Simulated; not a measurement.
Candidate structures and what became of them. C2H8OSi, drawn as CC[SiH2]O. Multiplicity 1 throughout.

Start A:

```xyz
12

C     -0.6124     1.3167     0.3731
C      0.1811     0.6160    -0.7218
Si     0.6300    -1.1312    -0.2129
O      0.0159    -1.4543     1.3571
H     -1.6068     1.6125    -0.0224
H     -0.0803     2.2311     0.7120
H     -0.7634     0.6355     1.2377
H     -0.4246     0.5739    -1.6513
H      1.1141     1.1820    -0.9268
H      0.0501    -2.0839    -1.1711
H      2.0933    -1.2760    -0.2067
H     -0.5968    -2.2223     1.2330
```
Charge 0, spin multiplicity 1.

Method: PBE0/def2-TZVP, restricted.

```json
[
 {"": "A", "start": "torsions set: C1-C2-Si3-O4 = 0 deg, H5-C1-C2-Si3 = -120 deg, C2-Si3-O4-H12 = 120 deg", "first stationary point": "minimum", "final structure": "same bonds", "point group; torsions C1-C2-Si3-O4, H5-C1-C2-Si3, C2-Si3-O4-H12 (°)": "C1; -61, -60, 175", "ΔE (kcal/mol)": "0.0"},
 {"": "B", "start": "torsions set: C1-C2-Si3-O4 = -120 deg, H5-C1-C2-Si3 = 60 deg, C2-Si3-O4-H12 = 120 deg", "first stationary point": "minimum", "final structure": "same bonds", "point group; torsions C1-C2-Si3-O4, H5-C1-C2-Si3, C2-Si3-O4-H12 (°)": "C1; -61, 60, 175", "ΔE (kcal/mol)": "0.0"},
 {"": "C", "start": "torsions set: C1-C2-Si3-O4 = 180 deg, H5-C1-C2-Si3 = 180 deg, C2-Si3-O4-H12 = 180 deg", "first stationary point": "minimum", "final structure": "same bonds", "point group; torsions C1-C2-Si3-O4, H5-C1-C2-Si3, C2-Si3-O4-H12 (°)": "Cs; -180, -180, 180", "ΔE (kcal/mol)": "0.1"},
 {"": "D", "start": "force-field geometry of the drawing", "first stationary point": "minimum", "final structure": "same bonds", "point group; torsions C1-C2-Si3-O4, H5-C1-C2-Si3, C2-Si3-O4-H12 (°)": "C1; -59, 180, -73", "ΔE (kcal/mol)": "0.5"},
 {"": "E", "start": "torsions set: C1-C2-Si3-O4 = 120 deg, H5-C1-C2-Si3 = 180 deg, C2-Si3-O4-H12 = -120 deg", "first stationary point": "minimum", "final structure": "same bonds", "point group; torsions C1-C2-Si3-O4, H5-C1-C2-Si3, C2-Si3-O4-H12 (°)": "C1; 61, -180, -175", "ΔE (kcal/mol)": "0.0"},
 {"": "F", "start": "torsions set: C1-C2-Si3-O4 = -60 deg, H5-C1-C2-Si3 = 180 deg, C2-Si3-O4-H12 = 60 deg", "first stationary point": "minimum", "final structure": "same bonds", "point group; torsions C1-C2-Si3-O4, H5-C1-C2-Si3, C2-Si3-O4-H12 (°)": "C1; -61, -179, 80", "ΔE (kcal/mol)": "0.4"},
 {"": "G", "start": "flat 2D drawing with 0.05 A of noise", "first stationary point": "minimum", "final structure": "same bonds", "point group; torsions C1-C2-Si3-O4, H5-C1-C2-Si3, C2-Si3-O4-H12 (°)": "C1; 60, -180, -175", "ΔE (kcal/mol)": "0.0"}
]
```

ΔE is the electronic energy of the final structure above the lowest one found. Bonds are judged by distance (1.2 times the sum of covalent radii, 1.32 for bridging hydrogen, 1.5 where pieces are held stiffly; atoms across a flat four-ring of two O, N, S or halogen bridges, and doubly bridged s-block atoms, are not joined). These are local relaxations, not a global search.
